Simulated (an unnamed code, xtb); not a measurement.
## C4H6Se2: 3 structures ranked

3 gas-phase structures of C4H6Se2, from a drawn sample of its isomers (lower ones may exist). Each was relaxed with GFN2-xTB; where two conformers were screened, the lower at r2SCAN-D4/def2-SVP is listed:

A. `C=C[Se][Se]C=C`, a singlet
B. `C#CC[Se][Se]C`, a singlet
C. `C[C@@H]1C=C[Se][Se]1`, a singlet

Problem. Estimate their order in r2SCAN-D4/def2-SVP energy at these geometries, lowest first.

Solution. Calculated order at r2SCAN-D4/def2-SVP: C (0.0), A (25.0), B (35.4) kcal/mol.

Energies above the lowest of each column, in kcal/mol; the last columns are at PBE0-D3(BJ)/def2-SVP geometries:

```csv
structure,GFN2-xTB,HF/STO-3G,r2SCAN-D4/def2-SVP,PBE0-D3(BJ)/def2-SVP,CCSD(T)/def2-SVP + ΔMP2/def2-TZVPP
C,0.0,0.0,0.0,0.0,0.0
A,32.3,49.3,25.0,26.5,21.9
B,32.9,47.1,35.4,37.0,31.3
```

Every level run on C puts it lowest or level with the lowest. Flexible structures stand in one conformer each, not always the lowest. ΔMP2 is the change of the MP2 energy from the smaller to the larger basis.

Programs: unnamed code, xtb 6.7.1.

Wall time of the runs with 12 atoms in the input: unnamed code (15 runs), 0.28 to 50 s each. They ran on 4 threads of Arm Neoverse V2. Each time covers all that its run computed. The hosts were shared with other jobs. The unnamed code was a development build.
